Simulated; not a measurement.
Polarisability of the einsteinium ion Es+, [Rn] 5f11 7s1, at imaginary frequency. Calculated with a radial shooting solver on a logarithmic mesh with Libxc functionals: non-relativistic Kohn-Sham, LDA (Slater exchange, Perdew-Wang correlation), spin-polarised, spherical densities, point nucleus; open shells are filled with parallel spins first (spin-orbit coupling, left out, can overturn this in heavy ions); relativity is left out, which matters for an element this heavy. Response by self-consistent Sternheimer equations with the Hartree and adiabatic LDA kernel.

w (hartree),alpha1(iw) (bohr^3)
0.00266,103.8
0.0143,102.1
0.0360,93.43
0.0697,73.88
0.118,49.77
0.186,31.04
0.280,19.76
0.413,13.38
0.605,9.466
0.892,6.650
1.35,4.395
2.12,2.617
3.59,1.334
6.94,0.5162
17.5,0.1171

Static values: alpha1 = 103.9 bohr^3 (15.39 angstrom^3; uncoupled 141.8). C6 = 1007, triple-dipole C9 = 71440 atomic units. One-pole (London) frequency 4 C6 / (3 alpha1^2) = 0.124 hartree, against 0.307 for minus the highest occupied eigenvalue. The dipole shielding factor is 0.989, as the force sum rule N/Z = 0.990 demands.

Time and hardware: the run behind this took 2.6 s of wall time on one thread (processor not recorded).
